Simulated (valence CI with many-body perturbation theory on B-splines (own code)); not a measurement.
**Sensitivity of CI+MBPT for Sg XCIV**

Computed by valence CI with perturbative core correlation (CI+MBPT): three valence electrons over a frozen Dirac-Fock core [Ne], a basis of 6 s, 6 p, 5 d, 3 f, 1 g functions for each j, with the one-electron correlation potential Σ1, the two-electron term Σ2, the three-electron term Σ3, Breit, model QED; selected CI, second order for the rest, scaled by the run's own slope (own B-spline code, finite nucleus).

The last digits are not significant, and no measured levels were compared; by estimate large intervals hold to a few tenths of a per cent, small ones and those within an open d or f shell to about a per cent.

The reference run has the lowest level (3s^2 3p1/2) J=1/2 and an ionisation energy of 16828.4 eV. Its largest variational space holds 2882 state functions.

Levels are named by their leading jj configuration (3d3/2^4 stands for four electrons in 3d with j = 3/2), which in mixed levels can hold well under half, so a name can repeat and another be missing. Letters in brackets count levels of one name in rising energy.

Changed runs:
A. QED terms on → off
B. hole-hole ladder in Σ2 on → off
C. scale of Σ2 1 → 0.8
D. scale of Σ1 1 → 0 (bad on purpose)

Excitation energies of the reference run in cm⁻¹, and shifts in cm⁻¹:

| Level | Reference | A | B | C | D |
| --- | --- | --- | --- | --- | --- |
| (3s 3p1/2^2) J=1/2 | 2488410 | +130175 | +93 | +268 | +3605 |
| (3s^2 3p3/2) J=3/2 | 17916000 | +1338 | -138 | -433 | -4820 |
| (3s 3p1/2 3p3/2) J=3/2 [a] | 19971700 | +128140 | -218 | -807 | -1246 |
| (3s 3p1/2 3p3/2) J=5/2 | 20216000 | +129854 | -151 | -421 | -1246 |
| (3s 3p1/2 3p3/2) J=3/2 [b] | 20389700 | +96882 | -176 | -218 | -1348 |
| (3s 3p1/2 3p3/2) J=1/2 | 20605400 | +130337 | -77 | +469 | -1253 |
| (3s^2 3d3/2) J=3/2 | 21012300 | +77383 | -256 | +1064 | -1494 |
| (3s 3p1/2 3d3/2) J=3/2 [a] | 22629500 | +175318 | -401 | -480 | +2007 |
| (3s 3p1/2 3d3/2) J=5/2 | 22893700 | +170601 | -408 | -50 | +1988 |
| (3p1/2^2 3p3/2) J=3/2 | 22930300 | +223313 | -78 | +292 | +2169 |
| (3s 3p1/2 3d3/2) J=1/2 | 23279700 | +170603 | -393 | +846 | +1974 |
| (3s 3p1/2 3d3/2) J=3/2 [b] | 23478400 | +200869 | -267 | +1232 | +2060 |
| Ionisation energy (eV) | 16828.4 | +4.7 | -0.046 | -0.043 | -1.6 |

Run times: 3 timed runs behind this took 6.9 to 7.4 s of wall time each, on one thread of Arm Neoverse V2. The hosts were shared, so the times are rough.
